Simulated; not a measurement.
2,4,6-triphenyltriazine, `c1ccc(-c2nc(-c3ccccc3)nc(-c3ccccc3)n2)cc1`. Charge 0, multiplicity 1. Geometry r2SCAN-D4/def2-SVP.

| atom | x (Å) | y (Å) | z (Å) |
| --- | --- | --- | --- |
| C1 | 0.664 | 5.423 | -1.208 |
| C2 | 1.439 | 4.829 | -0.205 |
| C3 | 1.275 | 3.478 | 0.097 |
| C4 | 0.332 | 2.706 | -0.603 |
| C5 | 0.156 | 1.271 | -0.283 |
| N6 | 0.922 | 0.744 | 0.682 |
| C7 | 0.729 | -0.557 | 0.937 |
| C8 | 1.551 | -1.186 | 1.995 |
| C9 | 2.502 | -0.427 | 2.700 |
| C10 | 3.276 | -1.021 | 3.695 |
| C11 | 3.111 | -2.378 | 3.998 |
| C12 | 2.166 | -3.138 | 3.300 |
| C13 | 1.390 | -2.548 | 2.303 |
| N14 | -0.163 | -1.325 | 0.295 |
| C15 | -0.884 | -0.714 | -0.654 |
| C16 | -1.883 | -1.520 | -1.392 |
| C17 | -2.668 | -0.929 | -2.398 |
| C18 | -3.608 | -1.690 | -3.092 |
| C19 | -3.775 | -3.046 | -2.790 |
| C20 | -2.996 | -3.640 | -1.790 |
| C21 | -2.055 | -2.883 | -1.094 |
| N22 | -0.759 | 0.581 | -0.978 |
| C23 | -0.444 | 3.308 | -1.609 |
| C24 | -0.277 | 4.660 | -1.908 |
| H25 | 0.794 | 6.484 | -1.444 |
| H26 | 2.175 | 5.424 | 0.343 |
| H27 | 1.870 | 2.996 | 0.876 |
| H28 | 2.617 | 0.630 | 2.450 |
| H29 | 4.014 | -0.425 | 4.240 |
| H30 | 3.719 | -2.842 | 4.780 |
| H31 | 2.035 | -4.199 | 3.535 |
| H32 | 0.648 | -3.126 | 1.748 |
| H33 | -2.524 | 0.131 | -2.619 |
| H34 | -4.216 | -1.224 | -3.873 |
| H35 | -4.513 | -3.642 | -3.336 |
| H36 | -3.126 | -4.700 | -1.553 |
| H37 | -1.439 | -3.328 | -0.310 |
| H38 | -1.173 | 2.697 | -2.144 |
| H39 | -0.883 | 5.123 | -2.692 |

Single mean-field runs in def2-TZVP are fitted with def2-universal-jkfit.

Q: Estimate the orbital energies around the gap (eV) with PBE-D4/def2-TZVP, BLYP-D4/def2-TZVP, r2SCAN-D4/def2-TZVP, r2SCANh-D4/def2-TZVP, ωB97M-V/def2-TZVP.

A: 
```
orbital  PBE-D4/def2-TZVP  BLYP-D4/def2-TZVP  r2SCAN-D4/def2-TZVP  r2SCANh-D4/def2-TZVP  ωB97M-V/def2-TZVP
HOMO−13             -8.46              -8.38                -8.78                 -9.34             -12.31
HOMO−12             -8.31              -8.23                -8.63                 -9.19             -12.16
HOMO−11             -8.31              -8.23                -8.63                 -9.19             -12.16
HOMO−10             -8.24              -8.13                -8.53                 -9.08             -12.01
 HOMO−9             -8.24              -8.02                -8.50                 -8.96             -11.81
 HOMO−8             -8.21              -8.02                -8.50                 -8.96             -11.81
 HOMO−7             -6.48              -6.27                -6.66                 -7.03             -10.06
 HOMO−6             -6.48              -6.27                -6.66                 -7.03             -10.06
 HOMO−5             -6.45              -6.24                -6.63                 -7.00              -9.55
 HOMO−4             -6.39              -6.17                -6.56                 -6.94              -9.55
 HOMO−3             -6.23              -6.02                -6.40                 -6.94              -9.53
 HOMO−2             -6.23              -6.02                -6.40                 -6.93              -9.39
 HOMO−1             -6.04              -5.90                -6.34                 -6.75              -9.17
   HOMO             -6.04              -5.90                -6.34                 -6.75              -9.17
   LUMO             -2.80              -2.61                -2.69                 -2.41              -0.11
 LUMO+1             -2.80              -2.61                -2.69                 -2.41              -0.11
 LUMO+2             -1.63              -1.45                -1.47                 -1.14               1.29
 LUMO+3             -1.28              -1.10                -1.09                 -0.75               1.68
 LUMO+4             -1.28              -1.10                -1.09                 -0.75               1.68
 LUMO+5             -1.28              -1.10                -1.09                 -0.75               1.69
```

Wall time of the runs with 39 atoms in the input: BLYP-D4/def2-TZVP single point, 8 s; r2SCANh-D4/def2-TZVP single point, 10 s; PBE-D4/def2-TZVP single point, 11 s; wB97M-V/def2-TZVP single point, 13 s; r2SCAN-D4/def2-TZVP single point, 15 s. They ran on one NVIDIA H100 GPU, with 2 threads of AMD EPYC 7R13. Launch command: `dft run in.yaml --threads 2 --pin off --events-out ev --progress --plain --max-ram 32768MiB --backend cuda --devices 0, --max-vram 18GiB`. The times give a sense of scale, and aren't a controlled comparison. The hosts and some GPUs were shared with other jobs. The program was a development build.
